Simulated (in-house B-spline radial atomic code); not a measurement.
Inner levels of moscovium as electrons are removed. A shift is the extra binding of the orbital against the neutral atom ([Rn] 5f14 6d10 7s2 7p1/2(2) 7p3/2(1)). The density at the nucleus is averaged over the nuclear charge. Computed with a B-spline radial code for spherical atoms: Dirac-Hartree-Fock, jj configuration that fills j = l - 1/2 first, finite nuclei.

For ions that NIST doesn't list, the configuration is carried over from the isoelectronic series.

A number in brackets counts the electrons of a j subshell.

```csv
ion,configuration,shift of 1s1/2 (eV),radius of 1s1/2 (bohr),Σ<r²> (bohr²),change of density at nucleus (bohr⁻³)
Mc94+,[Ar] 3d3/2(3),9143.91,0.0093146,0.14603,-549047
Mc95+,[Ar] 3d3/2(2),9472.68,0.0093146,0.13473,-530676
Mc96+,[Ar] 3d3/2(1),9804.32,0.0093147,0.12364,-512070
Mc97+,[Ne] 3s2 3p6,10138.8,0.0093147,0.11277,-493231
Mc98+,[Ne] 3s2 3p1/2(2) 3p3/2(3),10472,0.009314,0.098058,-471501
Mc99+,[Ne] 3s2 3p1/2(2) 3p3/2(2),10807.4,0.0093132,0.083534,-449570
Mc100+,[Ne] 3s2 3p1/2(2) 3p3/2(1),11145,0.0093125,0.06919,-427436
Mc101+,[Ne] 3s2 3p1/2(2),11484.8,0.0093117,0.055025,-405098
Mc102+,[Ne] 3s2 3p1/2(1),11950.4,0.0093093,0.045538,-595380
Mc103+,[Ne] 3s2,12419.8,0.0093068,0.036188,-789310
Mc104+,[Ne] 3s1,12819.7,0.009306,0.025415,-1.63031e+06
Mc105+,[He] 2s2 2p6,13222,0.009305,0.014759,-2.48216e+06
Mc106+,[He] 2s2 2p1/2(2) 2p3/2(3),13990.8,0.0093022,0.012479,-2.43408e+06
Mc107+,[He] 2s2 2p1/2(2) 2p3/2(2),14764.9,0.0092992,0.010238,-2.38554e+06
Mc108+,[He] 2s2 2p1/2(2) 2p3/2(1),15544.4,0.0092963,0.0080348,-2.33655e+06
Mc109+,[He] 2s2 2p1/2(2),16329.2,0.0092933,0.0058683,-2.2871e+06
Mc110+,[He] 2s2 2p1/2(1),17578.4,0.0092824,0.0047429,-2.93257e+06
Mc111+,[He] 2s2,18841.3,0.0092713,0.0036462,-3.59928e+06
Mc112+,[He] 2s1,19791.5,0.0092705,0.0019377,-6.7855e+06
Mc113+,1s2,20747.6,0.0092648,0.00025257,-1.00192e+07
Mc114+,1s1,23650.6,0.0092146,0.00012492,-2.37488e+07
```

Time and hardware: 22 timed runs behind this took 0.09 to 1.8 s of wall time each (median 0.18 s), on one thread (processor not recorded).
